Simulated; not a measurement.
Results of a calculation; reference values are marked as such.
All-electron atom: Am II in [Rn] 5f7 7s0.75 6d0.25 (fractional occupations, a model configuration).

Level of theory: scalar-relativistic Kohn-Sham, SCAN, spin-polarised, spherical densities, finite nucleus; open shells are filled with parallel spins first (spin-orbit coupling, left out, can overturn this in heavy ions); meta-GGA in the generalised Kohn-Sham scheme; Fermi nuclear charge, rms radius 5.9048 fm (a radial shooting solver on a logarithmic mesh with Libxc functionals).

Energy parts (hartree):
total: -30370.6511
kinetic: 36165.1808
electron-nucleus: -77273.1498
Hartree: 11239.2719
exchange-correlation: -501.9540

Orbitals (lengths in bohr, moments of r in powers of bohr; <r^-3> diverges for s and p1/2; r(90%) holds 90 % of the orbital's charge):
orbital  occ.  eigenvalue (hartree)  r(90%)      <r>  <r^-3>
1s up       1             -4613.437  0.0242  0.01301       -
1s down     1             -4613.437  0.0242  0.01301       -
2s up       1             -874.8886  0.0854  0.05457       -
2s down     1             -874.8866  0.0854  0.05457       -
2p up       3             -718.7607  0.0840  0.05131   54540
2p down     3             -718.7589  0.0840  0.05131   54540
3s up       1             -223.9225   0.207   0.1408       -
3s down     1             -223.8984   0.207   0.1408       -
3p up       3             -180.7482   0.218   0.1458   13410
3p down     3             -180.7207   0.218   0.1458   13410
3d up       5             -144.9211   0.206   0.1330    1442
3d down     5             -144.8966   0.206   0.1330    1443
4s up       1             -58.56008   0.434   0.3039       -
4s down     1             -58.53979   0.434   0.3039       -
4p up       3             -44.42384   0.474   0.3284    3587
4p down     3             -44.40546   0.474   0.3284    3586
4d up       5             -30.74146   0.503   0.3404   354.8
4d down     5             -30.71893   0.503   0.3404   354.7
4f up       7             -16.52875   0.515   0.3340   80.23
4f down     7             -16.49320   0.515   0.3339   80.24
5s up       1             -13.34740   0.884   0.6277       -
5s down     1             -13.26472   0.883   0.6267       -
5p up       3              -8.93307    1.00   0.7067   869.4
5p down     3              -8.82424    1.00   0.7056   876.4
5d up       5              -4.40061    1.20   0.8235   71.46
5d down     5              -4.25967    1.20   0.8232   72.12
6s up       1              -2.11488    1.99    1.395       -
6s down     1              -2.03641    2.02    1.410       -
6p up       3              -1.10531    2.54    1.750   127.3
6p down     3              -1.02093    2.54    1.755   127.7
5f up       7              -0.35589    2.17    1.328   7.291
7s up    0.75              -0.34657    5.27    3.645       -
6d up    0.25              -0.26684    4.55    2.930   4.280

The highest occupied level is 6d up at -7.261 eV. The density falls to 0.001 e/bohr^3 at r = 4.42 bohr. Summed over all electrons, <r^2> = 70.86 bohr^2, which gives a Langevin (diamagnetic) susceptibility term of -56.1 x 10^-6 cm^3/mol. The electron density at the nucleus is 8.749e+06 e/bohr^3 (large components only). The spin density at the nucleus is 162.1 e/bohr^3 (1s 0.7, 2s -4.1, 3s -21.8, 4s 20.2, 5s -55.9, 6s 45.2, 7s 177.9).

Empty levels of this run are not shown, since the potential may be unsettled where no density lies.

The run behind this took 0.47 s of wall time on one thread (processor not recorded).
